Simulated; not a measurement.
Reaction (formal exchange of groups at a C–F bond): `O=C1OC1F` + SiH₄ → `O=C1OC1[SiH3]` + H–F

Calculated with an electronic-structure code (gas phase, PBE0-D4/def2-TZVP geometries, no zero-point term in ΔE). CCSD(T)/CBS adds triple-zeta CCSD(T) − MP2 to the extrapolated MP2 energy (def2 sets, frozen cores). This one scheme is used for every species.

```
        species  CCSD(T)/CBS(def2) energy (Eh)
     `O=C1OC1F`                     -326.77306
           SiH₄                     -291.46306
`O=C1OC1[SiH3]`                     -517.86788
            H–F                     -100.39570
```

**Question.** Work out ΔE.

**Answer.** ΔE = (-517.86788) + (-100.39570) − (-326.77306) − (-291.46306) = -0.02746 Eh = -72.1 kJ/mol.

Largest T1 diagnostic among the species: 0.016.

From PBE to PBE0 (25 % exact exchange), in def2-TZVPP and without D4, ΔE moves by −4.6 kJ/mol. Leaving LDA and LC-ωPBE aside and taking each functional with its dispersion term where it has one, the values, not all of them listed here, spread over 13.7 kJ/mol, from PBE-QIDH to B97M-V.

Wall-clock times of runs on species here (2 to 9 atoms): PBE0-D4/def2-TZVPP single point (4 runs), 0.15 to 4.1 s each; PBE0-D4/def2-TZVP vibrational analysis (4 runs), 1.2 s to 3 min each. They ran on 2 threads of Arm Neoverse V1 (where recorded). Some hosts were shared, so the times are rough. The program was a development build.
